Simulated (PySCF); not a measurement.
Au(pzH)Cl, C3H4AuClN2 (singlet state).
Structure used (PBE0-D3(BJ)/def2-SVP), in Å, numbered top down from 1:
```
atom  x, y, z in Å
Au1   -0.0525    0.0251   -2.6009
N2    -0.0545    0.0502   -0.5546
C3    -0.7777    0.7675    0.3035
C4    -0.4272    0.4385    1.6224
C5     0.5546   -0.5282    1.4991
N6     0.7435   -0.7242    0.1815
H7    -1.5080    1.4830   -0.0675
H8    -0.8376    0.8474    2.5413
H9     1.1270   -1.0790    2.2417
H10    1.3805   -1.3615   -0.2815
Cl11  -0.0500   -0.0043   -4.8542
```

The calculation used PySCF 2.14.0, PBE0-D3(BJ)/def2-SVP geometry optimisation, gas phase, def2 core potentials past Kr.

Take the most abundant isotopes and a rigid rotor. The values belong to one conformer.

Question: What are A, B and C (MHz)?

Answer: Ia = 53.27, Ib = 860.10, Ic = 913.37 u·Å²; 505379 MHz·u·Å²/I gives A = 9487, B = 587.6, C = 553.3 MHz.

Question: What kind of rotor is it?

Answer: A near-prolate asymmetric top: κ = (2 × 587.6 − 9487 − 553.3)/(9487 − 553.3) = -0.99.

Question: What does the inertial defect say?

Answer: Planar: Δ = Ic − Ia − Ib = 0.00 u·Å². For a rigid frame Δ = −2 Σ m c², so it vanishes when all atoms lie in the ab plane; here none is more than 0.01 Å from it.

Question: Which types of transition are allowed, and where do some lines up to J = 5 fall?

Answer: The dipole components are |μa| = 9.38 D, |μb| = 1.38 D, |μc| = 0.00 D; the mirror of this Cs structure is the ab plane, so μc vanishes by symmetry (the 0.01 D computed is a residue) and there are no c-type lines. Intensities carry the squares of the components, which stand as 1.00 : 0.02 (a : b). Some lines, for components of 0.1 D or more:

```
type  branch         J(Ka,Kc)    MHz  lower level (cm⁻¹)
   a       R  3(2,1) ← 2(2,0)   3423               1.304
   a       R  4(3,2) ← 3(3,1)   4564               2.905
   a       R  4(1,3) ← 3(1,2)   4632               0.529
   a       R  5(4,2) ← 4(4,1)   5705               5.139
   a       R  5(4,1) ← 4(4,0)   5705               5.139
   a       R  5(2,3) ← 4(2,2)   5706               1.570
   b       R  1(1,1) ← 0(0,0)  10040               0.000
   b       R  2(1,2) ← 1(0,1)  11146               0.038
   b       R  3(1,3) ← 2(0,2)  12236               0.114
   b       R  4(1,4) ← 3(0,3)  13309               0.228
   b       R  5(1,5) ← 4(0,4)  14364               0.381
   b       Q  3(2,2) ← 3(1,3)  26851               0.522
   b       Q  5(2,4) ← 5(1,5)  27006               0.860
   b       R  3(3,1) ← 2(2,0)  48003               1.304
   b       R  4(3,1) ← 3(2,2)  49144               1.418
```

Question: Estimate the classical rotational partition function at 10 K, 50 K and 200 K.

Answer: Point group Cs, symmetry number σ = 1; q = (√π/σ)·√((kT/h)³/(ABC)), k/h = 20836.6 MHz/K: 3040 at 10 K, 33900 at 50 K, 272000 at 200 K.

PBE0-D3(BJ)/def2-SVP frequencies: not computed here. These are rigid-rotor constants of the computed structure; measured ground-state constants (B0) also hold zero-point vibration. Quadrupole hyperfine structure (14N, 35Cl) is left out.

Time: 88 s; peak memory 0.54 GiB. Hardware: one thread, Arm Neoverse V1 (aarch64), no GPU, shared host. This is the geometry optimisation.
